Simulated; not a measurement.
One start relaxed at several levels (unnamed code in def2-TZVP; r2SCAN unrestricted, B3LYP (VWN5) unrestricted, PBE0 unrestricted): Si(OH)4, multiplicity 1.

```xyz
9

O      0.7048     1.1716    -0.8432
Si     0.0080    -0.0105    -0.0031
O     -1.0239     0.7281     1.0180
O     -0.7030    -1.0098    -1.0899
O      1.0202    -0.9134     0.9304
H      0.9628     2.0177    -0.3764
H     -1.3686     0.1795     1.7031
H     -1.1398    -0.6369    -1.7908
H      1.5396    -1.5264     0.4518
```
Charge 0, spin multiplicity 1.

Bonds are judged by distance (1.2 times the sum of covalent radii, 1.32 for bridging hydrogen, 1.5 where pieces are held stiffly; atoms across a flat four-ring of two O, N, S or halogen bridges, and doubly bridged s-block atoms, are not joined).

```
level         first stationary point  lowering from it (kcal/mol)          final structure  point group  O–Si bonds (Å)  O–H bonds (Å)  lowest mode (cm⁻¹)  rough cost (core-s, shared machine)
------------  ----------------------  ---------------------------  -----------------------  -----------  --------------  -------------  ------------------  -----------------------------------
r2SCAN                       minimum                          0.0  same bonds, tetrahedral           S4           1.633          0.961                 195                                  300
B3LYP (VWN5)                 minimum                          0.0  same bonds, tetrahedral           S4           1.636          0.961                 194                                  300
PBE0                         minimum                          0.0  same bonds, tetrahedral           S4           1.631          0.958                 194                                  200
```

No other multiplicity that converged ends lower. At the end point <S²> = 0.00.
